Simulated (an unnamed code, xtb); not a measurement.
One start relaxed at several levels (xtb for GFN2-xTB, else the unnamed code in def2-TZVP; the unnamed code runs restricted): Si(Me)3(OH) (intended: SMILES C[Si](C)(C)O), torsions set: C1-Si2-C3-H9 = 90 deg, C1-Si2-C4-H12 = 60 deg.

```xyz
15

C     -1.5709    -0.8024    -0.4132
Si    -0.0040     0.0227     0.3005
C      1.5105    -1.1085     0.1340
C      0.2742     1.6955    -0.5737
O     -0.1490     0.2306     1.9227
H     -1.4671    -1.0103    -1.4726
H     -2.4485    -0.1727    -0.2907
H     -1.7743    -1.7453     0.0862
H      2.0236    -0.9388    -0.8074
H      1.2289    -2.1561     0.1746
H      2.2223    -0.9258     0.9326
H     -0.5665     2.3663    -0.4293
H      1.1590     2.2025    -0.1997
H      0.4032     1.5603    -1.6444
H     -0.8410     0.7816     2.2809
```
Charge 0, spin multiplicity 1.

Bonds are judged by distance (1.2 times the sum of covalent radii, 1.32 for bridging hydrogen, 1.5 where pieces are held stiffly; atoms across a flat four-ring of two O, N, S or halogen bridges, and doubly bridged s-block atoms, are not joined).

```
level     first stationary point  lowering from it (kcal/mol)  final structure  point group  C–Si bonds (Å)  O–Si bonds (Å)   C–H bonds (Å)  lowest mode (cm⁻¹)  rough cost (core-s, shared machine)
--------  ----------------------  ---------------------------  ---------------  -----------  --------------  --------------  --------------  ------------------  -----------------------------------
GFN2-xTB                 minimum                          0.0       same bonds           Cs  1.898 to 1.907           1.640  1.085 to 1.087                  79                                    -
PBE                      minimum                          0.0       same bonds           Cs  1.874 to 1.884           1.679  1.100 to 1.101                 124                                  500
PBE0                     minimum                          0.0       same bonds           Cs  1.863 to 1.872           1.660  1.093 to 1.094                 130                                  700
```
